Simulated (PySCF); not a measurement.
Compound: C6H10ClFSi.
Z-matrix (Å and degrees, GFN2-xTB geometry), rows numbered from 1:
```
C 
C   1  1.3195
C   2  1.4939  1  125.15
F   3  1.3857  2  110.06  1     0.96
C   3  1.5481  2  112.53  1  -122.65
Si  5  1.9090  3   91.10  2  -112.86
C   6  1.9097  5  114.61  3   105.29
Cl  7  1.7871  6  107.74  5    78.67
C   3  1.5470  2  112.74  1   124.81
H   1  1.0766  2  121.31  3    -0.05
H   1  1.0763  2  121.78  3   179.77
H   2  1.0818  1  121.69  3  -179.88
H   5  1.0873  3  113.28  2    10.31
H   5  1.0871  3  109.90  2   130.63
H   6  1.4610  5  118.72  3  -121.85
H   7  1.0865  6  112.92  5  -163.94
H   7  1.0873  6  113.91  5   -39.41
H   9  1.0870  3  113.16  2   -10.88
H   9  1.0866  3  109.81  2  -131.16
```

Computed at PBE0/pcSseg-1 (PySCF, non-relativistic), with Q(35Cl) = −0.0817 b: Cl8, 35Cl (I = 3/2): χzz = -77.94 MHz, η = 0.030.

Question: Where would the pure quadrupole (NQR) lines of 35Cl at Cl8 fall for the rigid, isolated species?

Answer: From ν = (|χ|/2)√(1 + η²/3): ν = 38.97 MHz (alkyl chlorine). For 37Cl the ratio of quadrupole moments, 0.7881, gives 30.72 MHz.

Question: Apply the simplest Townes–Dailey estimate (no s hybridisation, no π bonding), ionic character = 1 − χzz/χ0, where χ0 is the coupling for one missing p electron along the bond: −109.74 MHz for 35Cl.

Answer: Cl8 on C7: 1 − (-77.94)/(-109.74) = 0.29. In this model a purely covalent bond gives χ0 and a free halide ion gives zero; s hybridisation or π bonding, where present, is counted here as ionic character.

In a crystal, neighbours and librations shift these lines. GFN2-xTB bond lengths can be off by several hundredths of an ångström, more for odd bonds, and the gradients follow them. A larger basis could move these couplings by a tenth or more.

One conformer stands for the species.

The PBE0/pcSseg-1 NMR shielding run behind this (19 atoms in its input) took 83 s of wall time on one thread of Arm Neoverse N1, with a peak memory of 0.95 GiB. The host was shared with other jobs, which can slow a run.
